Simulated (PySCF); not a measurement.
Several orderings of computed values.

Each SMILES stands for a single optimised conformer of the isolated species, non-relativistic unless stated. Electronic properties by PySCF.

The conformers computed, where there is a choice (atom-mapped SMILES and torsion angles):
- `[cH:1]1[cH:2][cH:3][c:4]([CH2:5][c:6]2[cH:7][cH:8][cH:9][cH:10][cH:11]2)[cH:12][cH:13]1`: C3–C4–C5–C6 129°, C4–C5–C6–C7 -52°
- `[CH3:1][CH2:2][GaH2-:3][O+:4]([CH3:5])[CH3:6]`: C1–C2–Ga3–O4 -55°, C2–Ga3–O4–C5 -64°

Question: Rank by lowest triplet excitation (Tamm–Dancoff), lowest first (TDA PBE0/def2-SVPD at PBE0-D3(BJ)/def2-SVP geometries).
A. `[H][Ga]([H])([H])<-[O](CC)CC`
B. `c1ccc(Cc2ccccc2)cc1`
C. `O=[Se](F)F`
D. `[Ga]([N]=C=O)([N]=C=O)[N]=C=O`
E. `[CH]([Ge]([CH3])([CH3])[CH3])=C`
F. `C#C[C@@]1(C)C[C@@]12C=CC=C2C#CC`
G. `C[O][Ti]([CH3])([CH3])[O]C`

Answer: F (2.38 eV), G (3.53 eV), B (4.00 eV), E (4.15 eV), C (4.80 eV), D (5.52 eV), A (5.95 eV).

Question: Rank by static isotropic polarisability, lowest first (PBE0/def2-SVPD at PBE0-D3(BJ)/def2-SVP geometries).
A. `[H][Ga]([H])([H])<-[O](CC)CC`
B. `C[O][Ti]([CH3])([CH3])[O]C`
C. `c1cc(ccc1)Cc1ccccc1`
D. `F[Se](=O)F`
E. `C#C[C@@]1(C)C[C@@]12C=CC=C2C#CC`

Answer: D (31.7 au), A (89.0 au), B (104.6 au), C (147.6 au), E (157.2 au).

Q: Give the two extremes of that set as polarisability volumes in Å³.

A: `O=[Se](F)F`: 4.69 Å³; `C#C[C@@]1(C)C[C@@]12C=CC=C2C#CC`: 23.30 Å³.

Question: Rank by HOMO–LUMO gap, lowest first (PBE0/def2-SVPD at PBE0-D3(BJ)/def2-SVP geometries).
A. `[H][Ga]([H])([H])<-[O](CC)CC`
B. `c1ccc(Cc2ccccc2)cc1`
C. `C#C[C@@]1(C)C[C@@]12C=CC=C2C#CC`
D. `O=C=[N][Ga]([N]=C=O)[N]=C=O`

Answer: C (4.58 eV), B (6.40 eV), D (6.98 eV), A (7.65 eV).

Question: Rank by HOMO energy, highest first (PBE0/def2-SVPD at PBE0-D3(BJ)/def2-SVP geometries).
A. `C=[CH][Ge]([CH3])([CH3])[CH3]`
B. `C[O][Ti]([CH3])([CH3])[O]C`
C. `C[CH2][GaH2-][O+](C)C`
D. `[Se](F)(=O)F`

Answer: C (-6.76 eV), B (-7.22 eV), A (-7.50 eV), D (-9.93 eV).

Q: Give the two extremes of that set in hartree.

A: `O=[Se](F)F`: -0.365 Eh; `C[CH2][GaH2-][O+](C)C`: -0.248 Eh.

Question: Rank by electronic spatial extent ⟨r²⟩ about the centre of nuclear charge, highest first (PBE0/def2-SVPD at PBE0-D3(BJ)/def2-SVP geometries).
A. `O=[Se](F)F`
B. `C[O][Ti]([CH3])([CH3])[O]C`
C. `c1ccc(Cc2ccccc2)cc1`
D. `C#C[C@@]1(C)C[C@@]12C=CC=C2C#CC`
E. `O=C=[N][Ga]([N]=C=O)[N]=C=O`
F. `C[CH2][GaH2-][O+](C)C`
G. `ClC1=CN=CS1`

Answer: C (2815 bohr²), D (2586 bohr²), E (2455 bohr²), B (1305 bohr²), F (1083 bohr²), G (768 bohr²), A (319 bohr²).

Question: Rank by lowest singlet excitation, highest first (TDDFT PBE0/def2-SVPD at PBE0-D3(BJ)/def2-SVP geometries).
A. `C[CH2][GaH2-][O+](C)C`
B. `n1cc(Cl)sc1`
C. `[Ge]([CH3])([CH3])([CH3])[CH]=C`
D. `C(=[N][Ga]([N]=C=O)[N]=C=O)=O`
E. `[H][Ga]([H])([H])<-[O](CC)CC`
F. `C#C[C@@]1(C)C[C@@]12C=CC=C2C#CC`

Answer: E (6.39 eV), C (6.26 eV), A (5.80 eV), D (5.61 eV), B (5.29 eV), F (3.95 eV).

Q: By how much do the two ends of that ranking differ?

A: By 2.44 eV, between `[H][Ga]([H])([H])<-[O](CC)CC` and `C#C[C@@]1(C)C[C@@]12C=CC=C2C#CC`.

Run times: 9 timed runs behind this (TDDFT PBE0/def2-SVPD; inputs of 4 to 25 atoms) needed 6 s to 4.8 min of wall time each (median 2.1 min), on 1 to 2 threads of various AMD EPYC, Arm Neoverse and Intel Xeon processors (where recorded). Some hosts were shared, so the times are rough.
